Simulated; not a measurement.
Reactions of `F[C](=[Se])[InH2]`.

Program: an electronic-structure code. Geometries: PBE0-D4/def2-TZVP. ΔE: electronic, gas phase. CBS: MP2 limit from def2 TZ/QZ plus the TZ coupled-cluster correction, frozen cores. This one scheme is used for every species. Functionals use def2-TZVPP. def2 core potentials past Kr. For Ga, In, Se outer-core shells are correlated without core-valence functions, which leaves a few kJ/mol of doubt a bond. Scalar relativity is left out up to krypton. One conformer a species, not always the lowest.

| reaction | ωB97M-V (kcal/mol) | CCSD/CBS(def2) (kcal/mol) | revPBE-D4 (kcal/mol) |
| --- | --- | --- | --- |
| `F[C](=[Se])[InH2]` + CH₃NH₂ → `N[CH2][InH2]` + `FC=[Se]` | 9.9 | 10.4 | 10.2 |
| `F[C](=[Se])[InH2]` + CH₃NH₂ → `C[NH][InH2]` + `FC=[Se]` | -2.7 | -3.3 | -2.8 |
| `F[C](=[Se])[InH2]` + `[NH2][GaH][OH]` → `[OH][GaH][NH][InH2]` + `FC=[Se]` | -5.7 | -6.9 | -5.5 |
| `F[C](=[Se])[InH2]` + `N[SiH2]S` → `N[SiH2][InH2]` + `FC(S)=[Se]` | 17.4 | 19.6 | 13.1 |
| `F[C](=[Se])[InH2]` + H₂S → `FC(S)=[Se]` + `[InH3]` | 6.2 | 9.7 | 3.3 |
| `F[C](=[Se])[InH2]` + `CON` → `C[O][InH2]` + `NC(F)=[Se]` | -65.7 | -65.5 | -63.4 |
| `F[C](=[Se])[InH2]` + `C[S][AlH][OH]` → `C[S][AlH][O][InH2]` + `FC=[Se]` | -10.9 | -12.0 | -9.7 |

**Question.** Give the CCSD(T)/CBS values in the same order. (An estimate is asked.)

**Answer.** The program gave: 11.1, -2.9, -6.6, 19.8, 9.9, -64.0, -11.3 kcal/mol.

Largest T1 diagnostic: 0.018, for `F[C](=[Se])[InH2]`.

Wall-clock times of runs on species here (3 to 11 atoms): revPBE-D4/def2-TZVPP single point (17 runs), 0.15 to 3.4 s each; PBE0-D4/def2-TZVP vibrational analysis (17 runs), 2.9 s to 3 min each. They ran on 2 to 4 threads of various AMD EPYC, Arm Neoverse and Intel Xeon processors (where recorded). Some hosts were shared with other jobs. The program was a development build.
